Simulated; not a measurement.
Trial structure: GeH3O4 (intended: SMILES [O][Ge]([OH])([OH])[OH]), all coordinates scaled by 0.88.

```xyz
8

O     -1.4547     0.7080     0.1764
Ge    -0.1200     0.1184     0.1882
O     -0.5083    -0.7486    -1.0625
O      1.0785     0.9552    -0.1843
O      0.2682    -0.7632     1.3339
H     -1.3216    -0.9633    -1.1375
H      0.9634     1.5160    -0.8015
H      1.0945    -0.8224     1.4873
```
Charge 0, spin multiplicity 2.

Task: Describe the outcome of relaxing it with B3LYP (VWN5)/def2-TZVP, unrestricted.

Result: After 13 energy evaluations the energy has fallen by 193.2 kcal/mol and the intended bonds are there. The end point (C1): minimum.

Final geometry:
```xyz
8

O     -1.7312     0.9083     0.5654
Ge    -0.1822     0.1067     0.1380
O     -0.5465    -0.7392    -1.3728
O      1.2003     1.1541    -0.1718
O      0.2484    -0.8896     1.5228
H     -1.3726    -1.2363    -1.3427
H      1.1897     1.5524    -1.0496
H      1.1942    -0.8563     1.7107
```

At the end point <S²> = 0.75. Bonds are judged by distance (1.2 times the sum of covalent radii, 1.32 for bridging hydrogen, 1.5 where pieces are held stiffly; atoms across a flat four-ring of two O, N, S or halogen bridges, and doubly bridged s-block atoms, are not joined).
